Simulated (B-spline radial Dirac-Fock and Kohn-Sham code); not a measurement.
Method: multi-electron Dirac-Fock with separately optimised hole states, Breit and Lamb-shift corrections added in first order. Computed with a radial finite-basis atomic code. Free atoms and ions in their tabulated ground configurations, energies from the vacuum level.

**Question.** Order these levels by binding energy, lowest first.
A. Lr⁺ 6p3/2
B. Sm²⁺ 5p1/2
C. Cf²⁺ 6p3/2
D. Xe³⁺ 5s
E. Ds⁵⁺ 6d
F. Ho 5p1/2

**Answer.** F (33.46 eV), A (39.01 eV), C (39.96 eV), B (43.59 eV), D (55.56 eV), E (66.37 eV).

**Question.** Order these levels by binding energy, lowest first.
A. Ac 3d5/2
B. Cd⁴⁺ 2p3/2
C. Sb⁶⁺ 2s
D. Pu⁷⁺ 3d3/2
E. Db³⁺ 3p3/2
F. K⁵⁺ 1s

**Answer.** A (3228.4 eV), B (3605.7 eV), F (3711.5 eV), D (4078.6 eV), C (4800.1 eV), E (6228.8 eV).

**Question.** Order these levels by binding energy, lowest first.
A. Pd³⁺ 2p1/2
B. Mc 4p1/2
C. Ac⁵⁺ 3d5/2
D. Rf 3p1/2
E. Sn 2p3/2
F. Sb⁺ 2p1/2

**Answer.** B (3139.7 eV), C (3280.6 eV), A (3384.1 eV), E (3937.9 eV), F (4400.0 eV), D (7735.9 eV).

**Question.** Order these levels by binding energy, lowest first.
A. Pt⁺ 5d
B. Ir⁺ 5d
C. Hf²⁺ 5d
D. N⁺ 2s
E. Gd 5p1/2
F. Fr⁺ 6p1/2

**Answer.** A (17.94 eV), B (19.33 eV), C (20.70 eV), F (24.82 eV), E (34.72 eV), D (38.81 eV).

**Question.** Order these levels by binding energy, lowest first.
A. I 2p3/2
B. Md⁴⁺ 3d5/2
C. Ba⁴⁺ 2s
D. Sg⁴⁺ 3d3/2
E. Bk³⁺ 3d3/2
F. Rn⁺ 3d3/2

**Answer.** F (3031.3 eV), E (4391.3 eV), A (4566.6 eV), B (4677.1 eV), D (5685.2 eV), C (6046.4 eV).
